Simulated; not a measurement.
Gas-phase electronic energies from the program, PBE0-D4/def2-TZVP geometries. CBS: MP2 limit from def2 TZ/QZ plus the TZ coupled-cluster correction, frozen cores. Functionals use def2-TZVPP. B3LYP here is the variant with VWN-RPA as its local correlation; programs differ in this. def2 core potentials past Kr. For Sn outer-core shells are correlated without core-valence functions, which leaves a few kJ/mol of doubt a bond. One conformer a species, not always the lowest.

Reaction (formal exchange of groups at the Sn–S bond): `N=C[S][SnH3]` + `CC(F)[SiH2]F` → `F[SiH2][CH](F)[SnH3]` + `CSC=N`

```csv
level,ΔE (kJ/mol),difference from CCSD(T)/CBS
PBE-D4,86.7,-1.8
r2SCAN-D4,89.8,1.3
PBE0-D4,89.4,0.9
B3LYP-D4,88.1,-0.4
ωB97X-V,86.1,-2.4
ωB97M-V,85.7,-2.8
B2PLYP,89.8,1.3
PBE,88.0,-0.5
r2SCAN,90.0,1.5
PBE0,90.5,2.0
B3LYP,90.4,1.9
HF/def2-TZVPP,100.2,11.7
MP2/def2-TZVPP,87.6,-0.9
SCS-MP2/def2-TZVPP,88.1,-0.4
CCSD/def2-TZVPP,88.6,0.1
CCSD(T)/def2-TZVPP,87.4,-1.1
HF/def2-QZVPP,100.0,11.5
MP2/def2-QZVPP,88.2,-0.3
SCS-MP2/def2-QZVPP,88.9,0.4
HF/CBS(def2),100.0,11.5
MP2/CBS(def2),88.7,0.2
CCSD/CBS(def2),89.7,1.2
CCSD(T)/CBS,88.5,0
```

Largest T1 diagnostic among the species: 0.015.

In def2-TZVPP, CCSD(T) changes the Hartree–Fock value by −12.8 kJ/mol (the triples alone add −1.2 kJ/mol) and MP2 changes it by −12.5 kJ/mol.

CCSD(T)/CBS has its own doubt, a few kJ/mol and more with outer-core shells, so smaller differences from it don't rank the levels.

Wall-clock times of runs on species here (9 to 11 atoms): PBE-D4/def2-TZVPP single point (4 runs), 1.8 to 4.1 s each on 2 to 4 threads; PBE0-D4/def2-TZVP vibrational analysis, 1.7 min on 2 threads. They ran on AMD EPYC 7R13 or Arm Neoverse V2. The hosts were shared, and the program was a development build.
